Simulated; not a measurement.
Reaction (substitution at a C–O bond): `CC(C)[O][GaH][OH]` + HI → `CC(C)I` + `[OH][GaH][OH]`

Gas-phase electronic energies from the program, PBE0-D4/def2-TZVP geometries. CCSD(T)/CBS is the MP2 limit (def2-TZVPP, def2-QZVPP) plus CCSD(T) − MP2 in def2-TZVPP, frozen cores. DFT in def2-TZVPP. B3LYP here is the variant with VWN-RPA as its local correlation; programs differ in this. def2 core potentials past Kr. For Ga, I outer-core shells are correlated without core-valence functions, which leaves a few kJ/mol of doubt a bond. Scalar relativity is left out up to krypton. Each species was taken in one conformer, which may not be the lowest.

| species | B3LYP-D4 energy (Eh) |
| --- | --- |
| `CC(C)[O][GaH][OH]` | -2195.28212 |
| HI | -298.40630 |
| `CC(C)I` | -416.40947 |
| `[OH][GaH][OH]` | -2077.29211 |

Q: Work out ΔE.

A: ΔE = (-416.40947) + (-2077.29211) − (-2195.28212) − (-298.40630) = -0.01316 Eh = -34.6 kJ/mol. CCSD(T)/CBS gives -46.0 kJ/mol.

Largest T1 diagnostic among the species: 0.015.

In def2-TZVPP, CCSD(T) changes the Hartree–Fock value by −7.9 kJ/mol (the triples alone add −2.1 kJ/mol) and MP2 changes it by −21.4 kJ/mol.

Wall-clock times of runs on species here: PBE0-D4/def2-TZVP vibrational analysis (3 runs), 3.6 s to 2 min each. They ran on 2 to 4 threads of Arm Neoverse V1 or Arm Neoverse V2 (where recorded). Some shared hosts; development build.
